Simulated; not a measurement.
The numbers below are computed, except where a source is named.
All-electron atom: the zinc ion Zn3+ in [Ar] 3d9. Code: a radial shooting solver on a logarithmic mesh with Libxc functionals. Model: scalar-relativistic Kohn-Sham, LDA (Slater exchange, Perdew-Wang correlation), spin-unpolarised, spherical densities, finite nucleus; Fermi nuclear charge, rms radius 3.9283 fm.

Local quantities along the radius. ELF = 1/(1 + alpha^2) is the electron localisation function; alpha = (tau - tau_W)/tau_unif compares the Pauli kinetic energy density with that of the uniform gas; r v_xc is r times the local exchange-correlation potential (hartree bohr); s = |grad rho|/(2 (3 pi^2)^(1/3) rho^(4/3)) is the reduced gradient; -r V(r) is the screened charge that the Kohn-Sham potential presents (atomic units). tau is taken from the large components.

r (bohr)	ELF	alpha	r v_xc	s	-r V(r)
0.002709	1.000	0.01811	-0.07021	0.4815	29.68
0.003055	1.000	0.01843	-0.07847	0.4732	29.64
0.003444	1.000	0.01885	-0.08762	0.4665	29.60
0.003852	1.000	0.01934	-0.09704	0.4616	29.55
0.004343	1.000	0.01999	-0.1081	0.4578	29.49
0.004897	1.000	0.02080	-0.1204	0.4555	29.43
0.005521	1.000	0.02178	-0.1338	0.4546	29.35
0.006225	0.999	0.02299	-0.1484	0.4551	29.27
0.007019	0.999	0.02447	-0.1645	0.4570	29.18
0.007914	0.999	0.02628	-0.1818	0.4605	29.07
0.008923	0.999	0.02852	-0.2005	0.4655	28.95
0.01006	0.999	0.03130	-0.2206	0.4722	28.82
0.01134	0.999	0.03478	-0.2421	0.4807	28.67
0.01279	0.998	0.03920	-0.2647	0.4912	28.50
0.01442	0.998	0.04489	-0.2885	0.5039	28.32
0.01613	0.997	0.05175	-0.3115	0.5180	28.12
0.01819	0.996	0.06140	-0.3367	0.5357	27.89
0.0205	0.994	0.07442	-0.3621	0.5565	27.64
0.02312	0.992	0.09234	-0.3873	0.5806	27.36
0.02607	0.986	0.1175	-0.4118	0.6081	27.05
0.02939	0.977	0.1537	-0.4351	0.6391	26.72
0.03314	0.959	0.2066	-0.4564	0.6730	26.35
0.03736	0.925	0.2850	-0.4754	0.7079	25.94
0.04212	0.861	0.4020	-0.4918	0.7405	25.50
0.0475	0.753	0.5735	-0.5056	0.7641	25.02
0.05355	0.602	0.8123	-0.5178	0.7682	24.51
0.06038	0.449	1.109	-0.5299	0.7391	23.95
0.06808	0.338	1.399	-0.5446	0.6668	23.35
0.07614	0.291	1.560	-0.5636	0.5648	22.75
0.08585	0.300	1.526	-0.5922	0.4443	22.08
0.0968	0.370	1.306	-0.6300	0.3482	21.36
0.1091	0.489	1.023	-0.6754	0.2993	20.59
0.1231	0.621	0.7817	-0.7244	0.2976	19.79
0.1387	0.725	0.6163	-0.7720	0.3314	18.95
0.1564	0.786	0.5225	-0.8127	0.3888	18.07
0.1764	0.806	0.4911	-0.8420	0.4623	17.17
0.1989	0.783	0.5260	-0.8567	0.5464	16.25
0.2242	0.700	0.6552	-0.8561	0.6319	15.30
0.2528	0.533	0.9359	-0.8436	0.6953	14.34
0.285	0.338	1.401	-0.8283	0.6893	13.36
0.3214	0.226	1.853	-0.8252	0.5697	12.37
0.3595	0.222	1.873	-0.8457	0.3927	11.45
0.4053	0.321	1.454	-0.8951	0.2512	10.48
0.457	0.498	1.004	-0.9616	0.2160	9.512
0.5152	0.654	0.7275	-1.028	0.2553	8.570
0.5809	0.740	0.5926	-1.080	0.3282	7.673
0.655	0.771	0.5442	-1.109	0.4159	6.848
0.7385	0.765	0.5536	-1.112	0.5140	6.119
0.8327	0.727	0.6132	-1.089	0.6251	5.498
0.9388	0.653	0.7297	-1.042	0.7545	4.990
1.059	0.541	0.9217	-0.9772	0.9092	4.587
1.193	0.402	1.220	-0.8995	1.099	4.273
1.346	0.263	1.672	-0.8140	1.337	4.031
1.505	0.160	2.292	-0.7309	1.625	3.855
1.697	0.086	3.269	-0.6411	2.040	3.705
1.913	0.042	4.770	-0.5523	2.635	3.583
2.157	0.019	7.206	-0.4656	3.527	3.479
2.432	0.008	11.48	-0.3820	4.926	3.387
2.743	0.003	19.70	-0.3030	7.214	3.305
3.092	0.001	37.07	-0.2306	11.13	3.231

On this mesh the ELF has minima near r = 0.076, 0.36 bohr, which separate the shells, and maxima near 0.18 (0.81), 0.66 (0.77).

The run behind this needed 0.17 s on one thread of Intel Xeon Platinum 8259CL. The host was shared with other jobs, which can slow a run.
